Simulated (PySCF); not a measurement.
PySCF input (TPSSh/def2-TZVPD):

```python
from pyscf import gto, scf, dft

mol = gto.M(
    atom='''
    Te    0.01908105    0.00367800    0.38463732
    I     1.41345611   -2.54479339   -0.23495626
    I    -1.43217714    2.54118478   -0.14242375
    ''',
    basis='def2-tzvpd',
    ecp='def2-tzvp',
    charge=-1,
    spin=1,
    verbose=4,
)

mf = dft.UKS(mol, xc='tpssh').density_fit(auxbasis='def2-universal-jkfit')
mf.grids.level = 3
mf.conv_tol = 1e-9
mf.max_cycle = 100
mf.max_memory = 1500
mf.kernel()
if not mf.converged:
    mf = mf.newton()
    mf.kernel(mf.make_rdm1())
for _ in range(2):
    mo, _, stable, _ = mf.stability(return_status=True)
    if stable:
        break
    mf.kernel(mf.make_rdm1(mo, mf.mo_occ))
mf.analyze()
```

Output:

```
PySCF version 2.14.0

[INPUT] verbose = 4
[INPUT] num. atoms = 3
[INPUT] num. electrons = 75
[INPUT] charge = -1
[INPUT] spin (= nelec alpha-beta = 2S) = 1
[INPUT] symmetry False subgroup None
[INPUT] Mole.unit = angstrom
[INPUT] Symbol           X                Y                Z      unit          X                Y                Z       unit  Magmom
[INPUT]  1 Te     0.019081050000   0.003678000000   0.384637320000 AA    0.036057958669   0.006950412686   0.726859192087 Bohr   0.0
[INPUT]  2 I      1.413456110000  -2.544793390000  -0.234956260000 AA    2.671044936993  -4.808962550703  -0.444002982652 Bohr   0.0
[INPUT]  3 I     -1.432177140000   2.541184780000  -0.142423750000 AA   -2.706422556463   4.802143266113  -0.269141881134 Bohr   0.0

nuclear repulsion = 270.527872889959
number of shells = 57
number of NR pGTOs = 309
number of NR cGTOs = 177
basis = def2-tzvpd
ecp = def2-tzvp

******** <class 'pyscf.df.df_jk.DFUKS'> ********
method = DFUKS
initial guess = minao
damping factor = 0
level_shift factor = 0
DIIS = <class 'pyscf.scf.diis.CDIIS'>
diis_start_cycle = 1
diis_space = 8
diis_damp = 0
SCF conv_tol = 1e-09
SCF conv_tol_grad = None
SCF max_cycles = 100
direct_scf = False
number electrons alpha = 38  beta = 37
XC library pyscf.dft.libxc version 7.1.2
    S. Lehtola, C. Steigemann, M. J. T. Oliveira, and M. A. L. Marques,  SoftwareX 7, 1–5 (2018)
XC functionals = tpssh
    V. N. Staroverov, G. E. Scuseria, J. Tao, and J. P. Perdew,  J. Chem. Phys. 119, 12129 (2003)
radial grids:
    Treutler-Ahlrichs [JCP 102, 346 (1995); DOI:10.1063/1.469408] (M4) radial grids

becke partition: Becke, JCP 88, 2547 (1988); DOI:10.1063/1.454033
pruning grids: <function nwchem_prune>
grids dens level: 3
symmetrized grids: False
atomic radii adjust function: <function treutler_atomic_radii_adjust>
small_rho_cutoff = 0
Set gradient conv threshold to 3.16228e-05
tot grids = 65880
******** <class 'pyscf.df.df.DF'> ********
auxbasis = def2-universal-jkfit
init E= -736.378166788892
  alpha nocc = 38  HOMO = -1.40563180720396  LUMO = -1.37070178010139
  beta  nocc = 37  HOMO = -1.40774443902784  LUMO = -1.40563180720396

WARN: HOMO -1.40563180720396 >= LUMO -1.40563180720396

cycle= 1 E= -858.833869135642  delta_E= -122  |g|= 3.96  |ddm|= 27.8
  alpha nocc = 38  HOMO = 0.157622067643699  LUMO = 0.16857115359996
[...]
  beta  nocc = 37  HOMO = -0.051094181057441  LUMO = -0.0140308472028883
  HOMO = -0.0510941810574  LUMO = -0.0140308472029  gap/eV = 1.00854
Extra cycle  E= -863.330792763307  delta_E= 3.64e-11  |g|= 9.87e-06  |ddm|= 2.61e-05
converged SCF energy = -863.330792763307  <S^2> = 0.75341789  2S+1 = 2.003415
uhf_internal: lowest eigs of H = [0.01281877 0.11551054 0.12525305]
<class 'pyscf.df.df_jk.DFUKS'> wavefunction is stable in the internal stability analysis
**** SCF Summaries ****
Total Energy =                        -863.330792763306818
Nuclear Repulsion Energy =             270.527872889959269
One-electron Energy =                -2056.059505051101951
Two-electron Energy =                  922.200839397835807
Two-electron Coulomb Energy =          987.323348647606622
DFT Exchange-Correlation Energy =      -65.122509249770815
HOMO-LUMO gap [eV] =                     1.008544684704369
**** MO energy ****
                             alpha | beta                alpha | beta
MO #1   energy= -6.59363342596652  | -6.59319890029985  occ= 1 | 1
MO #2   energy= -6.5936325773343   | -6.59319806067966  occ= 1 | 1
MO #3   energy= -6.04899868336083  | -6.04674544631983  occ= 1 | 1
MO #4   energy= -4.62710567574544  | -4.6266131491706   occ= 1 | 1
MO #5   energy= -4.62710529410566  | -4.62661265743385  occ= 1 | 1
MO #6   energy= -4.62212636718133  | -4.62152032543057  occ= 1 | 1
MO #7   energy= -4.62212524958826  | -4.62151903193534  occ= 1 | 1
MO #8   energy= -4.6203355062411   | -4.6201762367345   occ= 1 | 1
MO #9   energy= -4.62033455265364  | -4.62017527896335  occ= 1 | 1
MO #10  energy= -4.19890313025866  | -4.1981276430555   occ= 1 | 1
MO #11  energy= -4.19434357733502  | -4.18925457436774  occ= 1 | 1
MO #12  energy= -4.18085655566141  | -4.1801136264977   occ= 1 | 1
MO #13  energy= -1.70052649366799  | -1.69988155392474  occ= 1 | 1
MO #14  energy= -1.700517131391    | -1.69986878576662  occ= 1 | 1
MO #15  energy= -1.69935788334356  | -1.69857347792326  occ= 1 | 1
MO #16  energy= -1.69935365769818  | -1.69856602749399  occ= 1 | 1
MO #17  energy= -1.69786527239387  | -1.69747045097751  occ= 1 | 1
MO #18  energy= -1.69785679852259  | -1.69746042642942  occ= 1 | 1
MO #19  energy= -1.69370207607512  | -1.69319030369118  occ= 1 | 1
MO #20  energy= -1.69369662505647  | -1.69318344110236  occ= 1 | 1
MO #21  energy= -1.69358143335063  | -1.69311419988097  occ= 1 | 1
MO #22  energy= -1.6935796775201   | -1.69311220068645  occ= 1 | 1
MO #23  energy= -1.42078168325417  | -1.41700627291424  occ= 1 | 1
MO #24  energy= -1.42051649443841  | -1.41585226324515  occ= 1 | 1
MO #25  energy= -1.40896082383892  | -1.40830399757772  occ= 1 | 1
MO #26  energy= -1.40540458230866  | -1.40081601264046  occ= 1 | 1
MO #27  energy= -1.40253828802368  | -1.39951064251968  occ= 1 | 1
MO #28  energy= -0.512992235419905 | -0.506683148909111 occ= 1 | 1
MO #29  energy= -0.501094898671892 | -0.497608112039593 occ= 1 | 1
MO #30  energy= -0.428583480546953 | -0.407302551097583 occ= 1 | 1
MO #31  energy= -0.18202485321978  | -0.177163294239882 occ= 1 | 1
MO #32  energy= -0.137917410842989 | -0.118228778688745 occ= 1 | 1
MO #33  energy= -0.121258575520234 | -0.116516859972654 occ= 1 | 1
MO #34  energy= -0.110765448817799 | -0.104771197109035 occ= 1 | 1
MO #35  energy= -0.106064271715096 | -0.104110020211951 occ= 1 | 1
MO #36  energy= -0.100774198927714 | -0.0978631465692784 occ= 1 | 1
MO #37  energy= -0.0711219161261267 | -0.051094181057441 occ= 1 | 1
MO #38  energy= -0.0579844232218099 | -0.0140308472028883 occ= 1 | 0
MO #39  energy= 0.0450939029777411 | 0.0526068324292117 occ= 0 | 0
MO #40  energy= 0.10352534292056   | 0.104979854836672  occ= 0 | 0
MO #41  energy= 0.109259266174805  | 0.110506437984494  occ= 0 | 0
MO #42  energy= 0.120988392725069  | 0.122530317814234  occ= 0 | 0
MO #43  energy= 0.122256239392743  | 0.122567229003558  occ= 0 | 0
MO #44  energy= 0.129919029745811  | 0.13049887112475   occ= 0 | 0
MO #45  energy= 0.130137229617788  | 0.131526459962343  occ= 0 | 0
MO #46  energy= 0.131331265119906  | 0.134074024917531  occ= 0 | 0
MO #47  energy= 0.146555004703815  | 0.148762276042003  occ= 0 | 0
MO #48  energy= 0.147842973144272  | 0.14966353307172   occ= 0 | 0
MO #49  energy= 0.148697311462652  | 0.149786585402473  occ= 0 | 0
MO #50  energy= 0.189259197840717  | 0.194705304117179  occ= 0 | 0
MO #51  energy= 0.189478171026854  | 0.194761143039564  occ= 0 | 0
MO #52  energy= 0.213042641865008  | 0.213813164719659  occ= 0 | 0
MO #53  energy= 0.213227895241075  | 0.217379048554108  occ= 0 | 0
MO #54  energy= 0.218509377355285  | 0.221575488461921  occ= 0 | 0
MO #55  energy= 0.224098655371194  | 0.226690459426771  occ= 0 | 0
MO #56  energy= 0.225395322986884  | 0.227050774365169  occ= 0 | 0
MO #57  energy= 0.237534210521406  | 0.23987295957147   occ= 0 | 0
MO #58  energy= 0.250023948795566  | 0.253461049572914  occ= 0 | 0
MO #59  energy= 0.259212062135735  | 0.262415665009439  occ= 0 | 0
MO #60  energy= 0.260692417428606  | 0.263255300631985  occ= 0 | 0
MO #61  energy= 0.269733844341789  | 0.271732039105424  occ= 0 | 0
MO #62  energy= 0.276334067881664  | 0.283154567755447  occ= 0 | 0
MO #63  energy= 0.281730788890634  | 0.285036371832683  occ= 0 | 0
MO #64  energy= 0.301980746915256  | 0.30636099695353   occ= 0 | 0
MO #65  energy= 0.306965495708471  | 0.308053396197676  occ= 0 | 0
MO #66  energy= 0.338245819181883  | 0.344933713248032  occ= 0 | 0
MO #67  energy= 0.356986425867331  | 0.359151292828896  occ= 0 | 0
MO #68  energy= 0.376665428501382  | 0.385684936238176  occ= 0 | 0
MO #69  energy= 0.393177917092921  | 0.396201442940798  occ= 0 | 0
MO #70  energy= 0.41292361570941   | 0.420138696845754  occ= 0 | 0
MO #71  energy= 0.42137284389646   | 0.422485045165293  occ= 0 | 0
MO #72  energy= 0.422459670386257  | 0.424064826457913  occ= 0 | 0
MO #73  energy= 0.423098182448371  | 0.429274993743846  occ= 0 | 0
MO #74  energy= 0.44628826229273   | 0.454268632077242  occ= 0 | 0
MO #75  energy= 0.446862910065318  | 0.458422868499561  occ= 0 | 0
MO #76  energy= 0.451969495521427  | 0.460411578616193  occ= 0 | 0
MO #77  energy= 0.475374261144391  | 0.478491923078882  occ= 0 | 0
MO #78  energy= 0.478218166198209  | 0.479547558595214  occ= 0 | 0
MO #79  energy= 0.493115794822267  | 0.496101014278738  occ= 0 | 0
MO #80  energy= 0.497151354460281  | 0.500076249039688  occ= 0 | 0
MO #81  energy= 0.498781301947433  | 0.500969377764954  occ= 0 | 0
MO #82  energy= 0.501484335712426  | 0.503016198077592  occ= 0 | 0
MO #83  energy= 0.512405413663137  | 0.522867199717165  occ= 0 | 0
MO #84  energy= 0.520214113184742  | 0.527506778061565  occ= 0 | 0
MO #85  energy= 0.524135518526083  | 0.529096961922853  occ= 0 | 0
MO #86  energy= 0.553751915223897  | 0.563465716730159  occ= 0 | 0
MO #87  energy= 0.56158302200731   | 0.564225076947191  occ= 0 | 0
MO #88  energy= 0.583086428712211  | 0.585554484273474  occ= 0 | 0
MO #89  energy= 0.598864477616034  | 0.609014109202528  occ= 0 | 0
MO #90  energy= 0.621777983889734  | 0.628242235822608  occ= 0 | 0
MO #91  energy= 0.707826457567268  | 0.712648674770898  occ= 0 | 0
MO #92  energy= 0.806398337101772  | 0.810411066985639  occ= 0 | 0
MO #93  energy= 0.851005512642419  | 0.861542226726424  occ= 0 | 0
MO #94  energy= 0.895305927289069  | 0.898506973155255  occ= 0 | 0
MO #95  energy= 0.914791132729079  | 0.932583268029052  occ= 0 | 0
MO #96  energy= 0.924100859900766  | 0.937120273105627  occ= 0 | 0
MO #97  energy= 0.94060532495795   | 0.959499577591719  occ= 0 | 0
MO #98  energy= 0.941025568600619  | 0.964961915614675  occ= 0 | 0
MO #99  energy= 0.953353572215692  | 0.965703363166492  occ= 0 | 0
MO #100 energy= 0.975943073770115  | 0.978211618248347  occ= 0 | 0
MO #101 energy= 1.0164173337808    | 1.01924650261      occ= 0 | 0
MO #102 energy= 1.01648217721279   | 1.01933052883307   occ= 0 | 0
MO #103 energy= 1.01707164116801   | 1.02028504396672   occ= 0 | 0
MO #104 energy= 1.01714411043187   | 1.02029842204045   occ= 0 | 0
[...]
```
